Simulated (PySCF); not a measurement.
A survey of 19F NMR shifts

Computed data (PySCF): geometry from GFN2-xTB, σ from GIAO-PBE0/pcSseg-1. Non-relativistic Hamiltonian, no solvent model, single conformer, equivalent nuclei averaged.

Shieldings were converted by a linear fit to measured shifts: 19F (scatter 6.0 ppm rms, 7.0 ppm with the 5 outliers that the fit left out vs CFCl3, solution or neat liquid, with a term for F on sp3 carbon). Occasional misses reach two or three times the rms, and more in compound classes unlike the fitted ones.

Give the 19F shifts of `CC[C@@H](F)/C=C/[C@@H](C)F`, `C/N=C/C(F)(F)[SiH2][SiH2][SiH3]`, `C[C@@]1(F)CCC[C@H](F)C1`, `C[C@@H]1C[C@H](F)CC[C@H]1F`.

Results:


```json
{"compound": "[CH3:1][CH2:2][C@@H:3]([F:4])/[CH:5]=[CH:6]/[C@@H:7]([CH3:8])[F:9]", "environment": "F9: fluorine on an sp3 carbon", "δ (ppm)": "-189.8"}
{"compound": "[CH3:1][CH2:2][C@@H:3]([F:4])/[CH:5]=[CH:6]/[C@@H:7]([CH3:8])[F:9]", "environment": "F4: fluorine on an sp3 carbon", "δ (ppm)": "-200.0"}
{"compound": "C/N=C/C(F)(F)[SiH2][SiH2][SiH3]", "environment": "fluorine of a CF2 group (×2)", "δ (ppm)": "-108.8"}
{"compound": "[CH3:1][C@@:2]1([F:3])[CH2:4][CH2:5][CH2:6][C@H:7]([F:8])[CH2:9]1", "environment": "F3: fluorine on an sp3 carbon", "δ (ppm)": "-135.1"}
{"compound": "[CH3:1][C@@:2]1([F:3])[CH2:4][CH2:5][CH2:6][C@H:7]([F:8])[CH2:9]1", "environment": "F8: fluorine on an sp3 carbon", "δ (ppm)": "-177.3"}
{"compound": "[CH3:1][C@@H:2]1[CH2:3][C@H:4]([F:5])[CH2:6][CH2:7][C@H:8]1[F:9]", "environment": "F5: fluorine on an sp3 carbon", "δ (ppm)": "-178.8"}
{"compound": "[CH3:1][C@@H:2]1[CH2:3][C@H:4]([F:5])[CH2:6][CH2:7][C@H:8]1[F:9]", "environment": "F9: fluorine on an sp3 carbon", "δ (ppm)": "-186.8"}
```

Timing: 4 timed runs behind this (PBE0/pcSseg-1 NMR shielding; inputs of 20 to 21 atoms) took 43 to 97 s of wall time each, on one thread of various Arm Neoverse processors. The hosts were shared with other jobs, which can slow a run.
